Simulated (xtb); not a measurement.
xtb input (GFN2-xTB):

```bash
xtb mol.xyz --gfn 2 --sp --chrg 0 --uhf 0
```
mol.xyz:
```
5

Br     0.45647256     0.12021248     0.60563609
H     -0.45395635    -0.03537001    -0.50943068
O     -1.56158892    -0.33487649    -1.98762557
H     -1.95477863    -1.21478797    -1.96895628
H     -1.07509338    -0.27826687    -2.81787152
```

Output:

```
           -------------------------------------------------
          |                Calculation Setup                |
           -------------------------------------------------

molecular fragmentation (1/2 indicates fragments):
11222
# atoms in fragment 1/2:     2     3
 fragment masses (1/2) :       80.91       18.02
CMA distance (Bohr)    :   6.309
constraining FC (au)   :  0.0500

           -------------------------------------------------
          |                 G F N 2 - x T B                 |
           -------------------------------------------------

        Reference                      10.1021/acs.jctc.8b01176
      * Hamiltonian:
        H0-scaling (s, p, d)           1.850000    2.230000    2.230000
        zeta-weighting                 0.500000
      * Dispersion:
        s8                             2.700000
        a1                             0.520000
        a2                             5.000000
        s9                             5.000000
      * Repulsion:
        kExp                           1.500000    1.000000
        rExp                           1.000000
      * Coulomb:
        alpha                          2.000000
        third order                    shell-resolved
        anisotropic                    true
        a3                             3.000000
        a5                             4.000000
        cn-shift                       1.200000
        cn-exp                         4.000000
        max-rad                        5.000000

          ...................................................
          :                      SETUP                      :
          :.................................................:
          :  # basis functions                  17          :
          :  # atomic orbitals                  16          :
          :  # shells                            8          :
          :  # electrons                        16          :
          :  max. iterations                   250          :
          :  Hamiltonian                  GFN2-xTB          :
          :  restarted?                      false          :
          :  GBSA solvation                  false          :
          :  PC potential                    false          :
          :  electronic temp.          300.0000000     K    :
          :  accuracy                    1.0000000          :
          :  -> integral cutoff          0.2500000E+02      :
          :  -> integral neglect         0.1000000E-07      :
          :  -> SCF convergence          0.1000000E-05 Eh   :
          :  -> wf. convergence          0.1000000E-03 e    :
          :  Broyden damping             0.4000000          :
          :  net charge                          0          :
          :  unpaired electrons                  0          :
          ...................................................

 iter      E             dE          RMSdq      gap      omega  full diag
   1     -9.7052177 -0.970522E+01  0.429E+00    7.75       0.0  T
   2     -9.7083401 -0.312231E-02  0.258E+00    7.39       1.0  T
   3     -9.7089619 -0.621842E-03  0.413E-01    7.07       1.0  T
   4     -9.7090699 -0.108031E-03  0.233E-01    7.10       1.0  T
   5     -9.7090977 -0.277415E-04  0.139E-01    7.10       1.0  T
   6     -9.7091107 -0.130564E-04  0.859E-02    7.10       1.0  T
   7     -9.7091164 -0.569620E-05  0.123E-02    7.09       3.6  T
   8     -9.7091165 -0.729408E-07  0.568E-03    7.09       7.9  T
   9     -9.7091165 -0.118636E-07  0.278E-03    7.09      16.1  T
  10     -9.7091165 -0.263088E-08  0.164E-03    7.09      27.3  T
  11     -9.7091165 -0.249181E-08  0.178E-04    7.09     250.8  T
  12     -9.7091165 -0.240181E-10  0.302E-05    7.09    1483.2  T

   *** convergence criteria satisfied after 12 iterations ***

         #    Occupation            Energy/Eh            Energy/eV
      -------------------------------------------------------------
         1        2.0000           -0.8197449             -22.3064
         2        2.0000           -0.7216012             -19.6358
         3        2.0000           -0.6068144             -16.5123
         4        2.0000           -0.5621215             -15.2961
         5        2.0000           -0.5086060             -13.8399
         6        2.0000           -0.4690915             -12.7646
         7        2.0000           -0.4028583             -10.9623
         8        2.0000           -0.4027776             -10.9601 (HOMO)
         9                         -0.1423783              -3.8743 (LUMO)
        10                          0.0463633               1.2616
        11                          0.0476774               1.2974
        12                          0.0497307               1.3532
        13                          0.0623292               1.6961
       ...                                ...                  ...
        16                          0.6717628              18.2796
      -------------------------------------------------------------
                  HL-Gap            0.2603994 Eh            7.0858 eV
             Fermi-level           -0.2725779 Eh           -7.4172 eV

 SCC (total)                   0 d,  0 h,  0 min,  0.004 sec
 SCC setup                      ...        0 min,  0.000 sec (  3.586%)
 Dispersion                     ...        0 min,  0.000 sec (  1.116%)
 classical contributions        ...        0 min,  0.000 sec (  0.715%)
 integral evaluation            ...        0 min,  0.001 sec ( 12.395%)
 iterations                     ...        0 min,  0.003 sec ( 61.391%)
 molecular gradient             ...        0 min,  0.001 sec ( 16.810%)
 printout                       ...        0 min,  0.000 sec (  3.543%)

         :::::::::::::::::::::::::::::::::::::::::::::::::::::
         ::                     SUMMARY                     ::
         :::::::::::::::::::::::::::::::::::::::::::::::::::::
         :: total energy              -9.669965709954 Eh    ::
         :: gradient norm              0.016128410000 Eh/a0 ::
         :: HOMO-LUMO gap              7.085827182233 eV    ::
         ::.................................................::
         :: SCC energy                -9.709116499419 Eh    ::
         :: -> isotropic ES            0.039681413746 Eh    ::
         :: -> anisotropic ES         -0.000869818033 Eh    ::
         :: -> anisotropic XC          0.000134041955 Eh    ::
         :: -> dispersion             -0.001008675779 Eh    ::
         :: repulsion energy           0.039150789465 Eh    ::
         :: add. restraining           0.000000000000 Eh    ::
         :: total charge               0.000000000000 e     ::
         :::::::::::::::::::::::::::::::::::::::::::::::::::::

           -------------------------------------------------
          |                Property Printout                |
           -------------------------------------------------

    * Orbital Energies and Occupations

         #    Occupation            Energy/Eh            Energy/eV
      -------------------------------------------------------------
         1        2.0000           -0.8197449             -22.3064
         2        2.0000           -0.7216012             -19.6358
         3        2.0000           -0.6068144             -16.5123
         4        2.0000           -0.5621215             -15.2961
         5        2.0000           -0.5086060             -13.8399
         6        2.0000           -0.4690915             -12.7646
         7        2.0000           -0.4028583             -10.9623
         8        2.0000           -0.4027776             -10.9601 (HOMO)
         9                         -0.1423783              -3.8743 (LUMO)
        10                          0.0463633               1.2616
Note: The following floating-point exceptions are signalling: IEEE_DENORMAL
normal termination of xtb
        11                          0.0476774               1.2974
        12                          0.0497307               1.3532
        13                          0.0623292               1.6961
        14                          0.0623690               1.6971
        15                          0.2024193               5.5081
        16                          0.6717628              18.2796
      -------------------------------------------------------------
                  HL-Gap            0.2603994 Eh            7.0858 eV
             Fermi-level           -0.2725779 Eh           -7.4172 eV

     #   Z          covCN         q      C6AA      α(0)
     1  35 Br       0.870    -0.331   194.230    22.470
     2   1 H        0.870     0.293     0.733     1.341
     3   8 O        1.610    -0.558    24.193     6.638
     4   1 H        0.805     0.298     0.727     1.340
     5   1 H        0.805     0.298     0.727     1.340

 Mol. C6AA /au·bohr⁶  :        455.617994
 Mol. C8AA /au·bohr⁸  :      20013.199912
 Mol. α(0) /au        :         33.128939

Wiberg/Mayer (AO) data.
largest (>0.10) Wiberg bond orders for each atom

 ---------------------------------------------------------------------------
     #   Z sym  total        # sym  WBO       # sym  WBO       # sym  WBO
 ---------------------------------------------------------------------------
     1  35 Br   0.900 --     2 H    0.865
     2   1 H    0.914 --     1 Br   0.865
     3   8 O    1.897 --     5 H    0.909     4 H    0.909
     4   1 H    0.911 --     3 O    0.909
     5   1 H    0.911 --     3 O    0.909
 ---------------------------------------------------------------------------

Topologies differ in total number of bonds
Writing topology from bond orders to xtbtopo.mol

molecular dipole:
                 x           y           z       tot (Debye)
 q only:       -0.597      -0.582      -1.262
   full:       -0.801      -0.742      -1.649       5.026
molecular quadrupole (traceless):
                xx          xy          yy          xz          yz          zz
 q only:       -2.569       2.632      -1.062       1.578       2.979       3.632
  q+dip:       -3.768       3.637      -1.166       1.781       4.263       4.934
   full:       -3.783       3.822      -1.427       2.118       4.326       5.210

           -------------------------------------------------
          | TOTAL ENERGY               -9.669965709954 Eh   |
          | GRADIENT NORM               0.016128410000 Eh/α |
          | HOMO-LUMO GAP               7.085827182233 eV   |
           -------------------------------------------------

------------------------------------------------------------------------
------------------------------------------------------------------------
 total:
 SCF:
```
